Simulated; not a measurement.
Ligand exchange: C4H11B + SnH3Cl → C3H8BCl + SnH3(CH3)

Species: C4H11B `CBC(C)C`, singlet; SnH3Cl `[Cl][SnH3]`, singlet; C3H8BCl `CC(C)BCl`, singlet; SnH3(CH3), singlet. The partners trade CH3 for Cl: B–CH3 and Sn–Cl bonds give way to B–Cl and Sn–CH3.

Shapes, held fixed at every level: PBE0-D4/def2-TZVP. Flexible molecules stand in one conformer, not always the lowest. Programs: an electronic-structure code. The zero-point and thermal change to 298 K, harmonic and unscaled (PBE0-D4/def2-TZVP), is +0.1 kJ/mol.

| level | kind | ΔH(298 K) (kJ/mol) | less CCSD(T)/def2-TZVPP |
| --- | --- | --- | --- |
| r2SCAN-D4/def2-TZVPP | meta-GGA | +12.3 | +11.0 |
| BHLYP-D4/def2-TZVPP | global hybrid | +18.7 | +17.4 |
| PBE0-D4/def2-TZVPP | global hybrid | +11.4 | +10.1 |
| MP2/def2-SVP | perturbation theory | -1.8 | -3.1 |
| CCSD/def2-SVP | coupled cluster or CI | +2.2 | +0.9 |
| CCSD/def2-TZVPP | coupled cluster or CI | +5.2 | +3.9 |
| CCSD(T)/def2-TZVPP | coupled cluster or CI | +1.3 | 0.0 |

The highest level, CCSD(T)/def2-TZVPP, gives ΔH(298 K) = +1.3 kJ/mol; the levels span -1.8 to +18.7. That is about zero within the method's error. They disagree on the sign: 6 of 7 are positive. The column of differences is taken from that level and isn't an error. No measured value is set beside it here. For atoms past krypton def2 sets carry core potentials with scalar relativity. Correlated rows may include outer-core shells of Sn, which these sets cover unevenly.

Time and hardware: 24 timed runs behind this (inputs of 5 to 16 atoms) took 0.65 s to 4.8 min of wall time each (median 6 s), on 2 to 4 threads of Arm Neoverse V1 (where recorded), plus one NVIDIA H100 GPU for 2 of the runs. Some hosts and some GPUs were shared, and the program was a development build.
